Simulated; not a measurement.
Reactions of `[SiH3][O][GaH2]`.

Program: an electronic-structure code. Geometries: PBE0-D4/def2-TZVP. ΔE: electronic, gas phase. CCSD(T)/CBS is the MP2 limit (def2-TZVPP, def2-QZVPP) plus CCSD(T) − MP2 in def2-TZVPP, frozen cores. This one scheme is used for every species. DFT in def2-TZVPP. def2 core potentials past Kr. For Ga, In, Mg, Se, Sn outer-core shells are correlated without core-valence functions, which leaves a few kJ/mol of doubt a bond. Scalar relativity is left out up to krypton. Each species was taken in one conformer, which may not be the lowest. Close contacts that the SMILES don't draw, and that count in the energies: Ga···O 2.21 Å in `OB[NH][GaH2]`; Ga···S 2.69 Å in `C=C(S)[CH2][GaH2]`; Cl···Al 2.46 Å in `[AlH2][C]1(Cl)C[SiH2]1`.

| reaction | ωB97M-V (eV) | PBE-D4 (eV) | CCSD(T)/CBS(def2) (eV) |
| --- | --- | --- | --- |
| `[SiH3][O][GaH2]` + `F[SiH2]N[SiH3]` → `F[SiH2][N]([SiH3])[GaH2]` + `O[SiH3]` | 0.25 | 0.21 | 0.19 |
| `[SiH3][O][GaH2]` + `N[SiH]1[O][SnH2]1` → `[NH2][GaH][O][SiH3]` + `[O]1[SiH2][SnH2]1` | 0.43 | 0.40 | 0.32 |
| `[SiH3][O][GaH2]` + `NBO` → `OB[NH][GaH2]` + `O[SiH3]` | 0.49 | 0.52 | 0.46 |
| `[SiH3][O][GaH2]` + `C[O][Mg][NH2]` → `[NH2][Mg][O][SiH3]` + `C[O][GaH2]` | -0.21 | -0.24 | -0.25 |
| `[SiH3][O][GaH2]` + `CNC` → `C[N](C)[GaH2]` + `O[SiH3]` | 0.33 | 0.23 | 0.26 |
| `[SiH3][O][GaH2]` + `C=C(S)[CH2][GaH2]` → `[SiH3][O][GaH][SH]` + `C=C[CH2][GaH2]` | -1.30 | -1.27 | -1.37 |
| `[SiH3][O][GaH2]` + `[CH3][In]([CH3])[OH]` → `[CH3][In]([OH])[GaH2]` + `CO[SiH3]` | 1.07 | 0.93 | 1.12 |
| `[SiH3][O][GaH2]` + `[AlH2][C]1(Cl)C[SiH2]1` → `[SiH3]C1(Cl)C[SiH2]1` + `[AlH2][O][GaH2]` | -0.42 | -0.39 | -0.44 |
| `[SiH3][O][GaH2]` + `CB(N)F` → `NB(F)[SiH3]` + `C[O][GaH2]` | 2.39 | 2.08 | 2.39 |
| `[SiH3][O][GaH2]` + `C[Se]CN` → `NC[Se][SiH3]` + `C[O][GaH2]` | 1.03 | 0.91 | 1.07 |

Largest T1 diagnostic: 0.017, for `[O]1[SiH2][SnH2]1`.

Wall times of runs on species here (6 to 12 atoms): PBE-D4/def2-TZVPP single point (27 runs), 1 to 9.6 s each on 2 to 4 threads, plus one NVIDIA H100 GPU for one of the runs; PBE0-D4/def2-TZVP vibrational analysis (21 runs), 22 s to 5 min each on 2 to 4 threads, plus one NVIDIA H100 GPU for 3 of the runs. They ran on various AMD EPYC and Arm Neoverse processors (where recorded). Some hosts and some GPUs were shared with other jobs. The program was a development build.
